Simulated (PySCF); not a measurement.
2,2,2-trifluoroethyl acetate (`CC(=O)OCC(F)(F)F`). Computed with PBE0-D3(BJ)/def2-SVP geometry optimisation, gas phase (PySCF).

```
atom  x, y, z in Å
C1     2.3982    0.1874    0.1271
C2     1.1085   -0.4375   -0.3002
O3     0.9206   -1.0563   -1.3086
O4     0.1390   -0.2019    0.6201
C5    -1.1630   -0.6183    0.2951
C6    -1.9924    0.5834   -0.1008
F7    -2.1095    1.4574    0.8982
F8    -3.2173    0.1884   -0.4498
F9    -1.4483    1.2239   -1.1357
H10    2.5973   -0.0195    1.1871
H11    2.3153    1.2794    0.0152
H12    3.2124   -0.1825   -0.5054
H13   -1.1488   -1.3280   -0.5443
H14   -1.6175   -1.0815    1.1814
```

(1) Where is the centre of mass (commonest isotopes), and what is the radius of gyration?

(2) How far are the heavy atoms from their best plane (unweighted least squares)?

(3) What is the longest distance between nuclei?

(4) Work out the bond lengths C1–H10, C1–H11, O4–C5, C6–F7, C6–F9 in Å.

(5) How far apart are these pairs, which share no bond: C2···F7, O3···H13, O4···H11, O4···H12, C5···F8, F8···H13, H12···H14?

(6) Give the dihedral angles C2–O4–C5–H13, H13–C5–C6–F8, H10–C1–C2–O4, O4–C5–C6–F8, H12–C1–C2–O3, O4–C5–C6–F7.

(7) What are the angles C1–C2–O4, C1–C2–O3, C2–O4–C5, O4–C5–H13, C6–C5–H14, O4–C5–H14, O4–C5–C6, H13–C5–H14?

(8) What is the repulsion energy of the bare nuclei, Σ ZA·ZB/RAB?

(9) Write the matrix of distances between heavy atoms (Å, lower triangle).

## Answers

(1) Mass 142.024 u; centre at (-0.719, 0.209, -0.158) Å; Rg = √(Σ m r²/M) = 2.077 Å. As Ia + Ib + Ic = 2 Σ m r², the three principal moments sum to 1225.9 u·Å².

(2) 0.594 Å rms; C1 0.38, C2 0.06, O3 0.07, O4 0.62, C5 0.96, C6 0.06, F7 0.08, F8 0.24, F9 1.29 Å (magnitudes).

(3) F8···H12, 6.44 Å; the next longest distance is 6.04 Å.

(4) For C1–H10 the difference vector is (0.1991, -0.2069, 1.0600) Å, of length 1.0982 Å. C1–H10 1.098; C1–H11 1.101; O4–C5 1.405; C6–F7 1.333; C6–F9 1.333 Å.

(5) C2···F7 3.922 Å (4 bonds apart); O3···H13 2.223 Å (4 bonds apart); O4···H11 2.701 Å (3 bonds apart); O4···H12 3.273 Å (3 bonds apart); C5···F8 2.329 Å (2 bonds apart); F8···H13 2.567 Å (3 bonds apart); H12···H14 5.194 Å (5 bonds apart).

(6) C2–O4–C5–H13 16° (synperiplanar); H13–C5–C6–F8 57° (synclinal); H10–C1–C2–O4 45° (synclinal); O4–C5–C6–F8 178° (antiperiplanar); H12–C1–C2–O3 -12° (synperiplanar); O4–C5–C6–F7 -62° (synclinal). Dihedral signs follow IUPAC: positive where, seen along the central bond, the front bond turns clockwise onto the rear one.

(7) From the scalar product of the two bond vectors; for C1–C2–O4 it is -0.7099 Å² over 1.4955 × 1.3573 Å², cos θ = -0.3497. C1–C2–O4 110.5°; C1–C2–O3 126.3°; C2–O4–C5 117.0°; O4–C5–H13 110.9°; C6–C5–H14 108.6°; O4–C5–H14 108.8°; O4–C5–C6 109.5°; H13–C5–H14 110.4°.

(8) 505.21 Eh over 91 pairs, with full nuclear charges and distances in bohr; the largest single term is 21.44 Eh (C6 with F7, or a pair equal to it).

(9) 
```
C1    0.000
C2    1.495  0.000
O3    2.407  1.198  0.000
O4    2.345  1.357  2.250  0.000
C5    3.655  2.355  2.666  1.405  0.000
C6    4.414  3.271  3.554  2.383  1.513  0.000
F7    4.746  3.922  4.513  2.808  2.360  1.333  0.000
F8    5.645  4.373  4.406  3.544  2.329  1.333  2.157  0.000
F9    4.179  3.162  3.293  2.763  2.350  1.333  2.151  2.161  0.000
```

Stationary, but not proved a minimum. One conformer, not necessarily the lowest.

The PBE0-D3(BJ)/def2-SVP geometry optimisation behind this (14 atoms in its input) took 2.3 min of wall time on one thread (processor not recorded).
